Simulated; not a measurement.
The holmium ion Ho11+, 56 electrons, occupied as [Kr] 4d8 4f8 5s2 5f2 (not the ground configuration). Calculated with a radial shooting solver on a logarithmic mesh with Libxc functionals: scalar-relativistic Kohn-Sham, TASK exchange with Perdew-Wang LDA correlation, spin-polarised, spherical densities, finite nucleus; open shells are filled with parallel spins first (spin-orbit coupling, left out, can overturn this in heavy ions); meta-GGA in the generalised Kohn-Sham scheme; Fermi nuclear charge, rms radius 5.2022 fm.

X-ray form factor f0, the Fourier transform of the density (f0(0) = 56):

sin(theta)/lambda (1/angstrom),f0 (electrons)
0.05,55.650
0.1,54.643
0.15,53.100
0.2,51.177
0.25,49.026
0.3,46.768
0.4,42.221
0.5,37.859
0.6,33.817
0.8,27.053
1,22.216
1.25,18.327
1.5,15.843
2,12.258

Cost: the calculation behind this took 0.31 s on one thread (processor not recorded).
